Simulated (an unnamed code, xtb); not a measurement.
C5H7Ga: which of two isomers lies lower

Structure I is `C=[C]1CC=[CH][GaH]1`, a singlet and structure II is `C#[C][GaH]/[CH]=C\C`, a singlet. Both are isolated molecules in the gas phase, relaxed with B3LYP/def2-SVP; the shapes shown needn't be the lowest conformers.

I (Å):

```xyz
13

C    -0.6213   -2.1931    1.2985
C     0.1477   -1.5073    0.4388
C     0.3318    0.0022    0.5036
C     1.2470    0.5119   -0.5929
C     1.8166   -0.3100   -1.5033
Ga    1.2280   -2.1309   -1.0960
H    -0.7392   -3.2800    1.2320
H    -1.1747   -1.7049    2.1147
H    -0.6437    0.5224    0.4307
H     0.7416    0.3076    1.4866
H     1.4226    1.5978   -0.6047
H     2.4699    0.1087   -2.2745
H     1.4835   -3.5451   -1.7106
```

II (Å):

```tsv
atom	x (Å)	y (Å)	z (Å)
C	-1.6871	0.7794	-1.3559
C	-1.2976	0.1889	-0.3597
C	1.0091	-1.6516	1.3637
C	1.9829	-1.7809	0.4383
C	2.0069	-1.2453	-0.9607
Ga	-0.7091	-0.7345	1.2338
H	-2.0300	1.3012	-2.2315
H	-1.6936	-0.7190	2.4552
H	1.2052	-2.1304	2.3329
H	2.8861	-2.3466	0.7178
H	2.8825	-0.5874	-1.1051
H	2.1252	-2.0709	-1.6851
H	1.1000	-0.6815	-1.2193
```

Runs give these differences E(II) − E(I): GFN2-xTB +18.7 kcal/mol; HF/STO-3G +28.0 kcal/mol (at GFN2-xTB geometries); r2SCAN-D4/def2-SVP +26.4 kcal/mol (at GFN2-xTB geometries).

Question: Estimate E(II) − E(I) at the level CCSD(T)/def2-SVP + ΔMP2/def2-TZVPP.

Answer: Calculated at CCSD(T)/def2-SVP + ΔMP2/def2-TZVPP: E(II) − E(I) = +18.6 kcal/mol, so structure I lies lower.

The same difference at several levels:

```
                             level        geometry  E(II) − E(I) (kcal/mol)  departure from the last row (kcal/mol)  job, with rough time for the two
                          GFN2-xTB        GFN2-xTB                     +18.7                                    +0.1                      optimisation
                         HF/STO-3G        GFN2-xTB                     +28.0                                    +9.5               single point, 1.5 s
                r2SCAN-D4/def2-SVP        GFN2-xTB                     +26.4                                    +7.8                 single point, 5 s
                    B3LYP/def2-SVP  B3LYP/def2-SVP                     +20.8                                    +2.2                optimisation, 82 s
                       HF/def2-SVP  B3LYP/def2-SVP                     +16.3                                    −2.3           part of the CCSD(T) run
                      MP2/def2-SVP  B3LYP/def2-SVP                     +19.3                                    +0.8           part of the CCSD(T) run
                  CCSD(T)/def2-SVP  B3LYP/def2-SVP                     +19.9                                    +1.3                      single point
CCSD(T)/def2-SVP + ΔMP2/def2-TZVPP  B3LYP/def2-SVP                     +18.6                                                        single point, 88 s
```

As drawn, II has 1 C≡C in place of 1 C=C, 1 C–C. Structure I has a 5-membered ring, II no ring.

None of the levels shown reverses the order. The largest departure from CCSD(T)/def2-SVP + ΔMP2/def2-TZVPP is that of HF/STO-3G, 9.5 kcal/mol. The last row adds to CCSD(T) the change of the MP2 difference between the two basis sets, here −1.3 kcal/mol.

With thermal terms from frequencies at re-optimised GFN2-xTB minima (ideal gas, soft modes damped towards free rotors, one conformer each, 298.15 K, 1 atm): the zero-point term adds −1.7 kcal/mol; ΔH is +18.0 and ΔG +15.1 kcal/mol.

The correlated steps freeze 14 core orbitals; the filled d shell of Ga is correlated, in a basis made for valence electrons. Codes used: unnamed code, xtb 6.7.1; the last row on 2 threads of Intel(R) Xeon(R) Processor @ 2.70GHz on a shared host.
